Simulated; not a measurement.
Values are calculated unless marked as measured or tabulated.
Effect of the nuclear size on neutral oganesson, [Rn] 5f14 6d10 7s2 7p6. Code: a radial shooting solver on a logarithmic mesh with Libxc functionals. Model: Dirac Kohn-Sham, relativistic LDA (MacDonald-Vosko exchange, VWN5 correlation), spin-unpolarised, spherical densities, finite nucleus; Fermi nuclear charge, rms radius 6.14 fm. The rms radius is varied about that value; shifts are against it.

rms radius (fm) = 5.264: total energy shift (eV) -1320; density at nucleus (e/bohr^3) 7.006e+07; 1s1/2 shift (meV) -449000; 2s1/2 shift (meV) -103000; 6s1/2 shift (meV) -602; 6p1/2 shift (meV) -113; 7s1/2 shift (meV) -105; 7p1/2 shift (meV) -13.5; 7p3/2 shift (meV) 4.04
rms radius (fm) = 5.6873: total energy shift (eV) -675; density at nucleus (e/bohr^3) 6.45e+07; 1s1/2 shift (meV) -230000; 2s1/2 shift (meV) -52800; 6s1/2 shift (meV) -309; 6p1/2 shift (meV) -58.1; 7s1/2 shift (meV) -53.7; 7p1/2 shift (meV) -6.92; 7p3/2 shift (meV) 2.08
rms radius (fm) = 6.1352: total energy shift (eV) 0; density at nucleus (e/bohr^3) 5.947e+07; 1s1/2 shift (meV) 0.000; 2s1/2 shift (meV) 0.000; 6s1/2 shift (meV) 0.000; 6p1/2 shift (meV) 0.000; 7s1/2 shift (meV) 0.000; 7p1/2 shift (meV) 0.000; 7p3/2 shift (meV) 0.000
rms radius (fm) = 6.3683: total energy shift (eV) 350; density at nucleus (e/bohr^3) 5.714e+07; 1s1/2 shift (meV) 119000; 2s1/2 shift (meV) 27400; 6s1/2 shift (meV) 160; 6p1/2 shift (meV) 30.3; 7s1/2 shift (meV) 27.8; 7p1/2 shift (meV) 3.60; 7p3/2 shift (meV) -1.08
rms radius (fm) = 7.6138: total energy shift (eV) 2210; density at nucleus (e/bohr^3) 4.718e+07; 1s1/2 shift (meV) 754000; 2s1/2 shift (meV) 172000; 6s1/2 shift (meV) 1000; 6p1/2 shift (meV) 192; 7s1/2 shift (meV) 175; 7p1/2 shift (meV) 22.8; 7p3/2 shift (meV) -6.83

Slopes of the eigenvalues against <r^2> in GHz/fm^2, as finite differences over the two radii next to the reference (eigenvalue slopes, not the field-shift constants of lines): 1s1/2 1.03e+07, 2s1/2 2360000, 6s1/2 13800, 6p1/2 2600, 7s1/2 2400, 7p1/2 310, 7p3/2 -92.9.

Cost: 5 timed runs behind this took 0.24 s of wall time each, on one thread (processor not recorded).
